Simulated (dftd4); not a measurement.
Here is a job for dftd4.
```
$ dftd4 mol.xyz --func tpss --charge -1 --json dftd4.json --noedisp --property

# file mol.xyz
15

C      2.25448555     0.05120584    -0.17381377
O      1.07759142    -0.59164621    -0.46347179
Si    -0.35498896     0.03193566     0.22413356
C     -0.94097293     1.34483251    -1.06799139
C     -1.51329180    -1.45706117    -0.10439502
O     -0.21804898     0.54407629     1.67102667
H      2.28590263     0.36571020     0.87544644
H      3.09944404    -0.62348737    -0.37033015
H      2.38479441     0.95363432    -0.79310480
H     -1.95318039     1.67516891    -0.84418045
H     -0.93425768     0.97435378    -2.09129606
H     -0.30174571     2.22585811    -1.03406564
H     -1.30463526    -2.26700491     0.58903886
H     -2.54351852    -1.14882038     0.05949363
H     -1.44062231    -1.85581587    -1.11210942
```

Question: What does this run give for the partial charges in atom order, dispersion energy?

Answer: 
- partial charges in atom order = C1 -0.15, O2 -0.43, Si3 0.36, C4 -0.32, C5 -0.31, O6 -0.59, H7 0.07, H8 0.04, H9 0.04, H10 0.04, H11 0.05, H12 0.05, H13 0.05, H14 0.04, H15 0.05
- dispersion energy = -11.32 kcal/mol
